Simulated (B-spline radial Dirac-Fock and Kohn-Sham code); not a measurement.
**Scattering functions of Hs⁶⁴⁺**

System: hassium as Hs⁶⁴⁺, [Kr] 4d8 (predicted ground configuration).

Level of theory: Dirac-Fock orbitals of the configuration average with a finite nucleus; an atomic code on a B-spline grid. f₀ is the Fourier transform of the spherical electron density, S the Waller-Hartree incoherent function, and s = sin θ/λ.

```csv
s (Å⁻¹),f₀,S
0,44.000,0.000
0.05,43.974,0.022
0.1,43.896,0.088
0.15,43.768,0.198
0.2,43.588,0.349
0.25,43.359,0.542
0.3,43.082,0.774
0.35,42.758,1.043
0.4,42.390,1.347
0.45,41.978,1.683
0.5,41.525,2.049
0.6,40.507,2.857
0.7,39.357,3.749
0.8,38.097,4.702
0.9,36.751,5.692
1,35.343,6.702
1.1,33.897,7.715
1.2,32.435,8.720
1.4,29.544,10.670
1.6,26.809,12.518
1.8,24.325,14.260
2,22.143,15.905
2.5,18.021,19.634
3,15.357,22.782
3.5,13.443,25.322
4,11.810,27.360
5,8.943,30.520
6,6.864,32.975
```

f₀ starts at the number of electrons, 44, and has fallen to half at s ≈ 2.02 Å⁻¹. The sum of ⟨r²⟩ over the electrons is 1.407 bohr².

Values without a named source are computed, but for edge energies of neutral atoms, which are taken from tables.
